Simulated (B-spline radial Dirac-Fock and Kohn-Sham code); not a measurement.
The computed values come from a radial atomic solver: Dirac-Fock densities.

**Question.** This computed X-ray form factor belongs to an atom or ion in its tabulated ground configuration. Which?

```
sin θ/λ (Å⁻¹)      f₀
         0.05  64.666
         0.08  64.154
          0.1  63.689
         0.46  46.287
         0.59  39.778
         0.97  26.249
         3.38   7.269
         4.35   5.290
         5.58   4.197
```

**Answer.** W⁹⁺, with 65 electrons in [Kr] 4d10 4f14 5s2 5p3. f₀ tends to the number of electrons as s goes to zero, which the first rows give only roughly, and the rate of fall reflects the nuclear charge, 74.

**Question.** This computed X-ray form factor belongs to an atom or ion in its tabulated ground configuration. Which?

```
sin θ/λ (Å⁻¹)      f₀
         0.05  87.516
          0.1  86.105
          0.3  74.119
         0.35  70.461
         0.45  63.396
          0.6  54.346
          0.8  45.337
            1  38.777
            5   7.414
```

**Answer.** Es¹¹⁺, with 88 electrons in [Xe] 4f14 5d10 5f6 6s2 6p2. f₀ tends to the number of electrons as s goes to zero, which the first rows give only roughly, and the rate of fall reflects the nuclear charge, 99.

**Question.** This computed X-ray form factor belongs to an atom or ion in its tabulated ground configuration. Which?

```
sin θ/λ (Å⁻¹)      f₀
         0.19  48.071
          0.3  46.734
         0.37  45.617
         0.46  43.924
         0.71  38.198
         1.36  23.699
         2.61  13.190
         3.25  10.423
         6.23   4.536
```

**Answer.** Rn³⁷⁺, with 49 electrons in [Kr] 4d10 4f3. f₀ tends to the number of electrons as s goes to zero, which the first rows give only roughly, and the rate of fall reflects the nuclear charge, 86.

**Question.** This computed X-ray form factor belongs to an atom or ion in its tabulated ground configuration. Which?

```
sin θ/λ (Å⁻¹)      f₀
         0.04  18.998
         0.08  18.992
         0.16  18.966
         0.53  18.635
         0.68  18.405
          1.1  17.503
          1.4  16.669
         4.68   7.494
         5.96   6.082
```

**Answer.** Md⁸²⁺, with 19 electrons in [Ar] 3d1. f₀ tends to the number of electrons as s goes to zero, which the first rows give only roughly, and the rate of fall reflects the nuclear charge, 101.
